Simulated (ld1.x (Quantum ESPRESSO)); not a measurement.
# An all-electron radial function and its pseudo partner (Lr)

Columns: radius, all-electron u(r) and pseudo u(r) of the 7s shell (level -6.61 eV) of lawrencium in the configuration [Xe] 4f14 5d10 6s2 5f14 6p6 6d0 7s2 7p1; PBEsol, scalar-relativistic, RRKJ scheme, ld1.x (Quantum ESPRESSO) 7.5.

```csv
r (bohr),all-electron,pseudo
0.150,-0.0473,0.0367
0.300,0.0169,0.0685
0.450,0.1874,0.0919
0.600,0.0123,0.1064
0.750,-0.1992,0.1146
0.900,-0.2934,0.1213
1.050,-0.2707,0.1329
1.200,-0.1739,0.1550
1.350,-0.0433,0.1912
1.500,0.0943,0.2421
1.650,0.2229,0.3048
1.800,0.3347,0.3740
1.950,0.4267,0.4428
2.100,0.4989,0.5050
2.250,0.5526,0.5556
2.400,0.5901,0.5924
2.550,0.6138,0.6154
2.700,0.6259,0.6266
2.850,0.6284,0.6285
3.000,0.6233,0.6233
3.150,0.6119,0.6119
3.300,0.5955,0.5955
3.450,0.5755,0.5755
3.600,0.5526,0.5526
3.750,0.5277,0.5277
3.900,0.5015,0.5015
```

**Question.** How many radial nodes do the two functions have?

**Answer.** The all-electron 7s function has n − l − 1 = 6 (the table is too coarse to show those close to the nucleus); the pseudo-wave has 0, since the states of the same l below it are removed with the core.

**Question.** At about which radius was the pseudo-wave matched?

**Answer.** 3.00 bohr, where the columns begin to agree (steps of 0.15 bohr).

**Question.** Where does each function peak?

**Answer.** Outermost all-electron maximum near 2.85 bohr, pseudo maximum near 2.85 bohr (to the table’s step).

**Question.** Is the pseudo-wave norm-conserving?

**Answer.** Yes: the RRKJ scheme keeps the norm inside the radius equal to the all-electron one, which fixes the energy derivative of the logarithmic derivative at the level.

Cost: the run behind this took 2.6 s on one thread (processor not recorded).
